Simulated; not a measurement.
Am72+, 23 electrons, occupied as [Ne] 3s1 3p6 3d5 4f1 (not the ground configuration). Method: scalar-relativistic Kohn-Sham, OLYP, spin-polarised, spherical densities, finite nucleus; open shells are filled with parallel spins first (spin-orbit coupling, left out, can overturn this in heavy ions); Fermi nuclear charge, rms radius 5.9048 fm; computed with a radial shooting solver on a logarithmic mesh with Libxc functionals.

Local quantities along the radius. ELF = 1/(1 + alpha^2) is the electron localisation function; alpha = (tau - tau_W)/tau_unif compares the Pauli kinetic energy density with that of the uniform gas (summed over spins). tau is taken from the large components.

```
   r/bohr * ELF (the largest magnitude, 1, reaches the edge; | marks zero)
0.0007472 |                                                      *
0.0009424 |                                                      *
 0.001188 |                                                      *
 0.001499 |                                                      *
 0.001875 |                                                      *
 0.002365 |                                                      *
 0.002982 |                                                      *
 0.003761 |                                                      *
 0.004743 |                                                      *
 0.005934 |                                                     *
 0.007483 |                                                   *
 0.009437 |                                               *
   0.0119 |                                    *
  0.01501 |                       *
  0.01878 |                  *
  0.02368 |                       *
  0.02986 |                                  *
  0.03766 |                                         *
  0.04712 |                                        *
  0.05942 |                             *
  0.07494 |                 *
   0.0945 |                       *
   0.1192 |                                     *
   0.1491 |                                        *
    0.188 |                              *
   0.2371 |        *
   0.2991 |*
   0.3771 *
   0.4718 *
    0.595 *
   0.7504 *
```

On this mesh the ELF has minima near r = 0.019, 0.075 bohr, which separate the shells, and maxima near 0.042 (0.78), 0.15 (0.75).

Self-consistent cycle (total energy in hartree, residual of the potential): 1: -24393.71970, 2e+02; 2: -24428.14469, 1e+02; 3: -24451.51884, 8e-01; 4: -24451.67601, 4e-01; 5: -24451.63803, 2e-03; 6: -24451.63805, 7e-05; 7: -24451.63805, 4e-06; 8: -24451.63805, 2e-06; 9: -24451.63805, 1e-06; 10: -24451.63805, 5e-07; 11: -24451.63805, 3e-07; 12: -24451.63805, 9e-09.

The calculation behind this took 0.19 s of wall time on one thread (processor not recorded).
